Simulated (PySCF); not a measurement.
**A survey of ¹⁷O NMR shifts**

All values are calculated (PySCF): geometry from PBE0-D3(BJ)/def2-SVP, shielding tensors at PBE0/pcSseg-1 (GIAO). Non-relativistic, in vacuum, one conformer, averaged over atoms made equivalent by symmetry, fast rotation or ring inversion.

Shieldings were converted by a linear fit to measured shifts: ¹⁷O: δ = 263.91 − 0.892σ (rms 13.5 ppm, 141 shifts, 14.3 ppm with the 1 outlier that the fit left out vs liquid water, solution or neat liquid). Occasional misses reach two or three times the rms, and more in compound classes unlike the fitted ones.

Q: Give the ¹⁷O shifts of `CC(C)O[SiH2]N`, `COc1cccc2c1CC2`.

A: 
```csv
compound,environment,δ (ppm)
CC(C)O[SiH2]N,"oxygen bonded to C, Si",56.5
COc1cccc2c1CC2,ether oxygen,51.5
```

Q: Order these by ¹⁷O shift, lowest first.
A. C=C/C=C(\C)c1ccco1
B. C=Cc1ccccc1OC
C. CN(C)[Si@H](C)O

A: C (10.2 ppm, oxygen bonded to Si, H), B (53.9 ppm, ether oxygen), A (225.1 ppm, aromatic ring oxygen).

Timing: 5 timed runs behind this (PBE0/pcSseg-1 NMR shielding; inputs of 17 to 20 atoms) took 20 to 45 s of wall time each (median 40 s), on one thread of Arm Neoverse N1 or Intel Xeon Platinum 8559C (where recorded). Some hosts were shared with other jobs, which can slow a run.
